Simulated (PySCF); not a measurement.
Structure and vertical S1–T1 gap

Theory: TDA CAM-B3LYP/def2-TZVP excited states, vertical, gas phase in PySCF. Geometry: PBE0-D3(BJ)/def2-SVP.

Each molecule in one low-energy conformer.

(1) Order by vertical S1–T1 gap, lowest first.
A. CCn1cccc1
B. CCN1CCCC1
C. CCc1cccs1

Answers

(1) B (0.31 eV), A (2.11 eV), C (2.18 eV).

All values:
| molecule | change | S1 (eV) | S1 from | f(S1) | T1 (eV) | T1 from | S1 − T1 (eV) | S0–T1 spin-orbit coupling (cm⁻¹) | S1–T1 spin-orbit coupling (cm⁻¹) |
| --- | --- | --- | --- | --- | --- | --- | --- | --- | --- |
| CCN1CCCC1 | H on C replaced by N-pyrrolidinyl | 6.46 | HOMO→LUMO | 0.032 | 6.14 | HOMO→LUMO | 0.31 | 1.36 | 0.20 |
| CCn1cccc1 | H on C replaced by N-pyrrolyl | 6.41 | HOMO→LUMO | 0.071 | 4.29 | HOMO→LUMO+1 / HOMO→LUMO | 2.11 | 0.14 | 0.78 |
| CCc1cccs1 | H on C replaced by 2-thienyl | 5.83 | HOMO→LUMO | 0.173 | 3.65 | HOMO→LUMO | 2.18 | 0.53 | 5.28 |

Timing: 3 timed runs behind this (inputs of 15 to 20 atoms) took 57 to 80 s of wall time each, on one thread of Arm Neoverse V2 or Intel Xeon Platinum 8488C. The hosts were shared with other jobs.
